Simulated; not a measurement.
Correlation energies from several functionals, in hartree. Species: Sb3+ [Kr] 4d10 5s2; Am [Rn] 5f7 7s2; Fr+ [Rn]; Al3+ [Ne]. All-electron calculation, non-relativistic Kohn-Sham, exchange-only PBE, spin-polarised, spherical densities, point nucleus. Program: a radial shooting solver on a logarithmic mesh with Libxc functionals. Every spin shell is full or empty, so the densities are truly spherical. Functionals are evaluated on that one density, not self-consistently.

functional     Sb3+       Am      Fr+      Al3+
PW92        -4.7265  -10.013  -9.0584  -0.84846
Chachiyo    -4.6663  -9.9019  -8.9620  -0.83338
PBE         -2.6210  -5.9685  -5.3586  -0.38208
PBEsol      -2.9658  -6.6622  -5.9913  -0.45037
LYP         -2.4949  -5.1552  -4.6941  -0.42120
P86         -2.9719  -6.6993  -6.0217  -0.43090
PW91        -2.8364  -6.3925  -5.7456  -0.42299
AM05        -4.4055  -9.4676  -8.5466  -0.76551
OP (B88)    -2.4257  -5.0614  -4.6071  -0.42388
TPSS        -2.6237  -5.9665  -5.3563  -0.38546
revTPSS     -2.6533  -6.0149  -5.4008  -0.39465
SCAN        -2.6173  -6.0384  -5.3805  -0.37203
B95         -3.2223  -7.4524  -6.6665  -0.45280
Tao-Mo      -2.5350  -5.8520  -5.2403  -0.34591

Cost: 4 timed runs behind this took 0.09 to 0.3 s of wall time each, on one thread (processor not recorded).
